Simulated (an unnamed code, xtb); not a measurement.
One start relaxed at several levels (xtb for GFN2-xTB, else the unnamed code in def2-TZVP with def2 ECPs; the unnamed code runs restricted): WOCl4, start shape: trigonal bipyramidal, trans Cl/O.

```xyz
6

W      0.0301     0.0638     0.0672
O      0.6601     1.3993     1.4729
Cl    -0.7805    -1.6545    -1.7415
Cl    -0.1083     1.9936    -1.7042
Cl    -2.0578    -0.5097     1.5477
Cl     2.2564    -1.2924     0.3578
```
Charge 0, spin multiplicity 1.

Bonds are judged by distance (1.2 times the sum of covalent radii, 1.32 for bridging hydrogen, 1.5 where pieces are held stiffly; atoms across a flat four-ring of two O, N, S or halogen bridges, and doubly bridged s-block atoms, are not joined).

```tsv
level	first stationary point	lowering from it (kcal/mol)	final structure	point group	Cl–W bonds (Å)	O–W bonds (Å)	lowest mode (cm⁻¹)	rough cost (core-s, shared machine)
GFN2-xTB	minimum	0.0	same bonds, trigonal bipyramidal, trans Cl/O	C3v	2.231 to 2.237	1.662	64	-
PBE	minimum	0.0	same bonds, trigonal bipyramidal, trans Cl/O	C3v	2.265 to 2.399	1.723	58	200
PBE0	minimum	0.0	same bonds, trigonal bipyramidal, trans Cl/O	C3v	2.247 to 2.383	1.695	60	400
```

Spin–orbit coupling is left out, which matters for heavy atoms.
GFN2-xTB: Another start of this set ends 9.03 kcal/mol lower at this level (square pyramidal, O at the apex; that end against this one: sorted bond angles differing by up to 74°; C4v).
PBE: Another start of this set ends 13.0 kcal/mol lower at this level (square pyramidal, O at the apex, trans Cl/Cl, Cl/Cl; that end against this one: Cl–W 2.31 against 2.27/2.40 Å; sorted bond angles differing by up to 76°; C4v).
PBE0: Another start of this set ends 13.7 kcal/mol lower at this level (square pyramidal, O at the apex, trans Cl/Cl, Cl/Cl; that end against this one: Cl–W 2.29 against 2.25/2.38 Å; sorted bond angles differing by up to 76°; C4v).
